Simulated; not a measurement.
Values are calculated unless marked as measured or tabulated.
Species: the germanium ion Ge2+. Configuration: [Ar] 3d10 4s2 (the NIST ground configuration). Level of theory: scalar-relativistic Kohn-Sham, PBE, spin-polarised, spherical densities, finite nucleus; Fermi nuclear charge, rms radius 4.0742 fm (a radial shooting solver on a logarithmic mesh with Libxc functionals).

Radial electron density D(r) = 4 pi r^2 rho(r):

```
   r/bohr * D(r) (the largest magnitude, 45.7, reaches the edge; | marks zero)
 0.004632 |     *
 0.005307 |       *
  0.00608 |        *
  0.00691 |           *
 0.007917 |             *
 0.009071 |                *
  0.01039 |                   *
  0.01191 |                       *
  0.01364 |                           *
  0.01563 |                               *
  0.01776 |                                   *
  0.02035 |                                       *
  0.02331 |                                          *
  0.02671 |                                             *
   0.0306 |                                              *
  0.03506 |                                              *
  0.04017 |                                             *
  0.04565 |                                           *
   0.0523 |                                        *
  0.05992 |                                      *
  0.06865 |                                     *
  0.07865 |                                      *
  0.09011 |                                         *
   0.1032 |                                             *
   0.1173 |                                                  *
   0.1344 |                                                     *
    0.154 |                                                      *
   0.1764 |                                                   *
   0.2022 |                                             *
   0.2316 |                                     *
   0.2653 |                               *
   0.3016 |                           *
   0.3455 |                           *
   0.3958 |                             *
   0.4535 |                                *
   0.5196 |                                  *
   0.5953 |                                *
    0.682 |                           *
   0.7751 |                     *
   0.8881 |               *
    1.017 |          *
    1.166 |      *
    1.335 |    *
     1.53 |  *
    1.753 | *
    1.992 | *
    2.283 |*
    2.615 |*
    2.996 *
    3.432 *
    3.933 *
    4.505 *
    5.121 *
    5.867 *
```

D(r) has 3 maxima, at r = 0.0329, 0.148, 0.515 bohr, and minima at 0.0698, 0.327 bohr, inside which lie 2.09, 10.98 electrons.

Time and hardware: the run behind this took 3.4 s (wall time) on one thread (processor not recorded).
